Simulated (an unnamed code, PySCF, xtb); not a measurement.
Noncovalent pair: HF (SMILES F) (first 2 atoms) with CHF3 (SMILES FC(F)F); geometry from B3LYP-D3(BJ)/def2-TZVP.
(charge 0, multiplicity 1):
```xyz
7

F      0.2502     0.2326    -0.1442
H     -0.0247     0.9142     0.4229
F     -0.1762     1.1191     2.4388
C      0.2081    -0.0561     3.0036
F     -0.8318    -0.5392     3.6869
F      1.2019     0.2067     3.8550
H      0.5263    -0.7493     2.2263
```

Monomers are frozen at their geometry in the pair; levels with a basis set take the counterpoise correction. Rows marked so take none.

Rows in 6-31G* carry no dispersion term and start afresh at each structure (6-31G* with six Cartesian d functions).

Codes used: unnamed code; PySCF for 6-31G* rows, the dispersion terms; xtb for the GFN methods. Each number belongs to the level named beside it.

Task: One of these levels gives -10.4 kJ/mol for the interaction energy. Name it.
A. M06-2X/6-31G* (no counterpoise)
B. PBE-D4/def2-TZVPPD
C. GFN-FF
D. PBE/def2-TZVPPD

Result: D, PBE/def2-TZVPPD. The others give -7.9 (GFN-FF), -12.4 (PBE-D4/def2-TZVPPD), -25.8 (M06-2X/6-31G* (no counterpoise))
